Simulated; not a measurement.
Starting geometry of a relaxation: C2H4OSi (intended: SMILES OC1=C[SiH2]1), H5 moved onto C2.

```xyz
8

O      1.9234    -1.0949     0.1736
C      0.7466    -0.3590     0.1805
C      0.0879     0.8992     0.4671
Si    -0.9440    -0.3310    -0.1534
H      1.0819     0.0640    -0.8008
H      0.1723     1.9163     0.8240
H     -1.2854    -0.1380    -1.5705
H     -1.7828    -0.9565     0.8796
```
Charge 0, spin multiplicity 1.

Task: Does this structure survive relaxation with PBE/def2-TZVP, restricted as run, and what comes out?

Result: After 24 energy evaluations the energy has fallen by 117.9 kcal/mol and it rearranges, SMILES O=C=C[SiH3]. Against the start: No longer counted as bonds: C2–Si4 (1.72 → 2.77 Å), C2–H5 (1.12 → 3.01 Å). Newly counted as bonds: Si4–H5 (2.16 → 1.49 Å). The end point (Cs): minimum.

Final geometry:
```xyz
8

O      2.7248    -0.0817     0.4624
C      1.6118     0.2802     0.4659
C      0.3496     0.6499     0.4459
Si    -0.9330    -0.3925    -0.4045
H     -0.2549    -1.5918    -0.9799
H      0.0883     1.5848     0.9448
H     -1.6002     0.3793    -1.4983
H     -1.9865    -0.8282     0.5638
```

The intended structure (SMILES OC1=C[SiH2]1) lies 31.6 kcal/mol higher at this level. Bonds are judged by distance (1.2 times the sum of covalent radii, 1.32 for bridging hydrogen, 1.5 where pieces are held stiffly; atoms across a flat four-ring of two O, N, S or halogen bridges, and doubly bridged s-block atoms, are not joined).
